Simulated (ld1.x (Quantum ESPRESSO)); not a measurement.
# iodine (I): ultrasoft pseudisation with PW91, scalar-relativistic reference atom.

ld1.x (Quantum ESPRESSO) 7.5 was run on this input:

```
&input
   title='I', zed=53., rel=1, dft='PW91', iswitch=3,
   config='[Kr] 4d10 5s2 5p4 5d-2',
   nld=3, rlderiv=2.45, eminld=-4.0, emaxld=5.0, deld=0.02
 /
 &inputp
   pseudotype=3, tm=.true., lloc=2,
   nlcc=.false.,
   file_pseudopw='I.UPF', file_wfcaegen='ae.wfc', file_wfcncgen='nc.wfc', file_beta='beta', file_chi='chi', file_wfcusgen='us.wfc'
 /
5
5S  1  0   2.00   0.00  1.20  1.45  0.0
5S  1  0   0.00   0.75  1.20  1.45  0.0
5P  2  1   4.00   0.00  1.70  2.25  0.0
5P  2  1   0.00   2.10  1.70  2.25  0.0
5D  3  2  -2.00   0.05  1.95  1.95  0.0
 &test
   configts(1)='5s2 5p4'
 /
```

Command:

```bash
ld1.x < I.in > I.out
```

Output (shortened: banner, matrices, multipoles, cross overlaps and the repeated all-electron block are left out):

```
[... start of the log left out ...]
      Wfc   5S  rcut= 1.197  Using Troullier-Martins method
      Wfc-us  5S rcutus= 1.462  Estimated cut-off energy=    56.09 Ry

      Wfc   5S  rcut= 1.197  Using Troullier-Martins method
      Wfc-us  5S rcutus= 1.462  Estimated cut-off energy=    22.24 Ry

      Wfc   5P  rcut= 1.698  Using Troullier-Martins method
      Wfc-us  5P rcutus= 2.236  Estimated cut-off energy=    15.42 Ry

      Wfc   5P  rcut= 1.698  Using Troullier-Martins method
      Wfc-us  5P rcutus= 2.236  Estimated cut-off energy=    26.20 Ry

       Warning: n=1, l=0 expected 0 nodes, found 1
       Setting wfc to zero for this iteration
       (This warning will only be printed once per wavefunction)

       Zero norm: self consistency problem; state:  1 (l=  0, j=0.0)

     ------------------- End of pseudopotential generation -------------------

     Computing logarithmic derivative in   2.45586
       Zero norm: self consistency problem; state:  1 (l=  0, j=0.0)
       Zero norm: self consistency problem; state:  1 (l=  0, j=0.0)

       Warning: n=2, l=1 expected 0 nodes, found 1
       Setting wfc to zero for this iteration
       (This warning will only be printed once per wavefunction)

       Zero norm: self consistency problem; state:  2 (l=  1, j=0.0)

 %%%%%%%%%%%%%%%%%%%%%%%%%%%%%%%%%%%%%%%%%%%%%%%%%%%%%%%%%%%%%%%%%%%%%%%%%%%%%%
     Error in routine chargeps (1):
     negative rho
 %%%%%%%%%%%%%%%%%%%%%%%%%%%%%%%%%%%%%%%%%%%%%%%%%%%%%%%%%%%%%%%%%%%%%%%%%%%%%%

     stopping ...
```

The run stopped because the pseudo-density turned negative during the self-consistent test, most likely because a state had been found with a wrong node count and its wave set to zero before.

The run took about 0.52 s on one core of a shared server CPU.
